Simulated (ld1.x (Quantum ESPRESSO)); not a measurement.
# Building the PAW potential for curium (LDA (PZ), scalar-relativistic).

Cm (Z = 96), PAW, made with ld1.x (Quantum ESPRESSO) 7.5 (LDA (PZ), scalar-relativistic). Core [Xe] 4f14, reference 5d10 5f7 6s2 6p6 6d0 7s0 7p0 (charge +3). Waves: 6s (bound): rcut 1.90, rcutus 2.45 bohr; 7s (bound, empty): rcut 1.90, rcutus 2.45 bohr; 6p (bound): rcut 2.25, rcutus 2.80 bohr; 7p (bound, empty): rcut 2.25, rcutus 2.80 bohr; 5d (bound): rcut 1.05, rcutus 1.30 bohr; 6d (bound, empty): rcut 1.05, rcutus 1.30 bohr; 5f (bound): rcut 1.10, rcutus 1.30 bohr; 5f channel at -1.55 Ry: rcut 1.10, rcutus 1.30 bohr. Local part: all-electron potential smoothed inside 2.15 bohr (lloc = -1). Core correction: Bessel-smoothed model core inside 0.52 bohr. Augmentation charge: BESSEL, radius 0.85 bohr.

Poles of the logarithmic derivatives, all-electron (AE) and pseudo (PS). s: poles at -5.9, 0.2 (AE) and -5.9, 0.2 (PS) Ry. p: poles at -3.5, 2.0 (AE) and -3.5, 2.0 (PS) Ry. d: poles at -1.0, 4.6 (AE) and -1.0, 4.8 (PS) Ry. f: poles at -2.2, 1.9 (AE) and -2.2, 1.9 (PS) Ry. Test radius 3.06 bohr.

* Configuration tests: test run stopped at test 1 of 9 (negative rho)
* Lowest eigenvalue of the overlap operator: -0.08 (p channel); it is negative, so in a basis up to 400 Ry S is not positive definite and the file is unfit for use

The ghost test of this file was not conclusive. Its overlap operator is not positive definite in a basis up to 400 Ry (lowest eigenvalue p -0.08), so the file is unfit for use: the generalised eigenproblem breaks down once the basis is large enough, and its test numbers describe a broken file.

Cost: the calculation behind this took 1.6 s of wall time on one thread (processor not recorded).
